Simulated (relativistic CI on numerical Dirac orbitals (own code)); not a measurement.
# Cm⁵⁺ (5f5) in a crystal field

Calculated by Dirac-Coulomb-Breit CI, separate exchange-only KLI orbitals for each configuration, model QED (radiative potential, 1s self-energy scaled to tabulated hydrogen-like ionisation energies), valence Slater integrals scaled by 0.75, one configuration in a parametric crystal field (own radial code).

Field parameters in Wybourne normalisation; cubic f-shell fields have B⁴₄ = √(5/14) B⁴₀ and B⁶₄ = −√(7/2) B⁶₀. The field is a parameter set, without covalency.

S is read from ⟨S²⟩ = S(S + 1).

Powder χT (cm³ K mol⁻¹) by Van Vleck's formula, with temperature-independent terms:

```csv
Field,2 K,5 K,10 K,20 K,50 K,100 K,200 K,300 K
"D3d, B20 = 300, B40 = 2690, B43 = -3150, B60 = -290, B63 = 2800, B66 = 1400 cm⁻¹",0.125,0.128,0.132,0.141,0.168,0.209,0.256,0.277
"Oh, B40 = -7430, B60 = 3290 cm⁻¹",0.195,0.196,0.198,0.201,0.211,0.228,0.258,0.277
```

For Oh, B40 = -7430, B60 = 3290 cm⁻¹: what effective moment follows at 300 K?

μ_eff = √(8χT) = 1.49 μB. The LS value g√(J(J + 1)) of the free ion's ⁶H°5/2 level is 0.85 μB. The level holds only 56 % of that term, so intermediate coupling accounts for much of any difference.
